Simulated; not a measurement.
Input (RI-MP2/def2-QZVPPD):
A basis named .json is the Basis Set Exchange file of that set.

Input:
```yaml
crystal:
  periodic: [false, false, false]
  atoms:
    - {symbol: K, position_ang: [-0.00000000, -0.00000000, -0.73765491]}
    - {symbol: F, position_ang: [0.00000000, 0.00000000, 1.55727147]}
basis:
  gaussian:
    orbitals: def2-QZVPPD.json
    fitting: {mean_field: def2-universal-jkfit, correlation: def2-QZVPPD-RIFIT.json}
total_charge: -1
magnetization: {spin_polarized: true, initial_magnetization: 1}
correlation: {method: mp2, electrons: outside_noble_gas}
```

End of the output:

```
integrals: 0.05 GiB planned
237 factors; integrals over basis functions are off by at most 1.4e0 eV
356 factors; integrals over basis functions are off by at most 7.1e-1 eV
mean field: 0.23 GiB planned
mean field evaluation 1: about -19008.3172 eV, gradient 3.1e1 eV
mean field evaluation 2: about -19010.3314 eV, gradient 3.0e1 eV
mean field evaluation 4: about -19012.5507 eV, gradient 1.4e0 eV
mean field evaluation 8: about -19012.6095 eV, gradient 3.0e-4 eV
mean field evaluation 16: about -19012.2108 eV, gradient 1.2e0 eV
mean field evaluation 32: about -19011.7879 eV, gradient 2.2e-3 eV
mean field -19012.60948201 eV, -698.7005112544 hartree, gradient 1.4e-6 eV, S^2 0.750043; 9 other end points of the search recorded, 0 dependent functions left out
10 core orbitals not correlated, not the lowest: weight in the atoms' cores, before any rotation towards them, 0.980 or more for the frozen orbitals, at most 0.014 for the correlated occupied ones
reference -19012.60948201 eV, -698.7005112544 hartree; 5, 4 occupied and 121, 122 virtual orbitals, 356 factors
second order -8.34110398 eV of doubles, -0.00000000 eV of singles
Total energy: -19020.95058599 eV, -699.0070411718 hartree
```
